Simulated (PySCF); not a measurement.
## Substituent effects on chemical shifts

Parent skeleton `[CH3:1][N:2]([CH3:3])[GeH3:4]`; one hydrogen on atom 1 is replaced by X. Hydrogens on one atom are averaged.

PySCF calculation with structure optimised with PBE0-D3(BJ)/def2-SVP and σ from GIAO-PBE0/pcSseg-1; one computed conformer, non-relativistic Hamiltonian, gas phase, equivalent nuclei averaged.

δ = σ(ref) − σ, references computed at the same level: TMS for ¹³C (σref 184.41) and ¹H (σref 31.27); NH3 for ¹⁵N (σref 265.67); GeMe4 for ⁷³Ge (σref 1330.28).

Parent (X = H): C1 42.8, N2 11.3, C3 42.8, Ge4 -112.1, H(C1) 2.45, H(C3) 2.45, H(Ge4) 4.55 ppm. Effects are Δδ = δ(X) − δ(H), positive for deshielding.

(1) Give Δδ (ppm) for X = C2H5, B(OMe)2, CH=NMe, B(OH)2, propynyl, CH2NH2.

(2) Which position responds most, and to which substituents?

Answers

(1) 
```
       X                SMILES     C1     N2    C3    Ge4  H(C1)  H(C3)  H(Ge4)
    C2H5       CCC[N](C)[GeH3]  +15.5   +0.3  -5.5   +8.9  +0.31  +0.01   +0.24
 B(OMe)2  COB(C[N](C)[GeH3])OC   -2.2  -10.3  +5.8   +2.5  -0.18  +0.14   +0.27
  CH=NMe   C/N=C/C[N](C)[GeH3]  +20.2   +3.1  -2.2   -7.2  +0.87  -0.04   +0.10
  B(OH)2    C[N]([GeH3])CB(O)O   -0.4  -11.3  +5.3   +2.6  -0.26  +0.10   +0.31
propynyl     CC#CC[N](C)[GeH3]   +1.8   +6.2  -4.9   +0.4  +0.89  +0.08   +0.04
  CH2NH2       C[N]([GeH3])CCN  +16.3   +3.0  -3.1  -12.8  +0.19  +0.06   +0.24
```

(2) C1: from -2.2 ppm with B(OMe)2 to +20.2 ppm with CH=NMe.

Experimental scales use liquid or dissolved standards, which lie at an offset from isolated NH3 (liquid NH3: subtract about 20 ppm).

Time and hardware: 7 timed runs behind this (PBE0/pcSseg-1 NMR shielding; inputs of 13 to 23 atoms) took 11 to 80 s of wall time each (median 42 s), on one thread of various Arm Neoverse processors. The hosts were shared, so the times are rough.
